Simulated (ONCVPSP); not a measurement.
**einsteinium (Es): ONCV pseudisation with PBE, scalar-relativistic reference atom.**

* Element: einsteinium
* Generator: ONCVPSP 4.0.1
* Type: optimised norm-conserving Vanderbilt (ONCV)
* Functional: PBE
* Relativity: scalar-relativistic
* Frozen core: [Xe] 4f14 5d10
* Valence charge: 21
* Reference configuration: 5f11 6s2 6p6 7s1 7p1
* Partial waves: 6s+7s: rc 2.45 bohr, ncon 3, nbas 8, qcut 4.8 1/bohr, 2 projectors; 6p+7p: rc 2.30 bohr, ncon 4, nbas 8, qcut 4.6 1/bohr, 2 projectors; d scattering state at 0.07 Ha: rc 2.40 bohr, ncon 4, nbas 9, qcut 4.1 1/bohr, 2 projectors, debl 2.2 Ha; 5f: rc 1.60 bohr, ncon 3, nbas 8, qcut 12.8 1/bohr, 2 projectors, debl 3.2 Ha
* Local potential: polynomial inside 1.00 bohr (lpopt 5, dvloc0 3 Ha)
* Core correction: Teter function, fcfact 2.25, rcfact 1.25

In the d channel the program set the typed energies aside and used 0.050, 2.250 Ha.

All-electron outer shells of the reference configuration (PBE, scalar-relativistic, ld1.x):

```json
{"shell": "5d", "level (eV)": "-133.33", "outermost node (bohr)": "0.38", "outermost maximum (bohr)": "0.69"}
{"shell": "6s", "level (eV)": "-60.08", "outermost node (bohr)": "0.67", "outermost maximum (bohr)": "1.17"}
{"shell": "6p", "level (eV)": "-26.43", "outermost node (bohr)": "0.77", "outermost maximum (bohr)": "1.43"}
{"shell": "5f", "level (eV)": "-6.41", "outermost node (bohr)": "0.38", "outermost maximum (bohr)": "0.84"}
{"shell": "7s", "level (eV)": "-5.14", "outermost node (bohr)": "1.53", "outermost maximum (bohr)": "3.13"}
{"shell": "7p", "level (eV)": "-1.65", "outermost node (bohr)": "2.01", "outermost maximum (bohr)": "4.85"}
```

Calculated quality:

* Cutoffs needed: 55 Ha and 63 Ha (the cutoffs (Ha) at which the residual kinetic energy of the hardest occupied pseudo-wave falls to 1 and 0.1 mHa per electron)
* Ghost test: ghosts flagged at negative energy: s at -215.8 eV, p at -61.3 eV; GHOST(+) flagged for d at 90.3 eV; a true bound ghost makes a file unfit for plane-wave use
* Largest excitation error: -10 meV (all-electron minus pseudo) for 5f11 6s2 6p6 7s0 7p0, out of 4 test configurations
* rms error of d²Exc/dni dnj: 3.82 mHa without and 2.13 mHa with the model core

Generation and tests took about 8.7 s on one core of a shared server CPU.
